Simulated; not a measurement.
trans-dichloroethylene cation (C₂H₂Cl₂), SMILES Cl/C=C/Cl (connectivity only; charge and spin as stated), charge +1, multiplicity 2.

Coordinates come from a r2SCAN-D4/def2-SVP optimisation. The multiplicity is an assumed one; other spin states were not compared.

Two levels are set side by side: PBE/def2-SVPD and CAM-B3LYP/def2-SVPD. Energy differences of separate SCF runs at the same geometry; the states with an electron removed or added have multiplicity 1 and 1. Differences are taken from unrounded values.

| quantity | CAM-B3LYP | PBE | PBE minus CAM-B3LYP |
|---|---|---|---|
| vertical ionisation energy (eV) | 16.52 | 16.20 | -0.31 |
| vertical electron affinity (eV) | 9.22 | 9.01 | -0.21 |
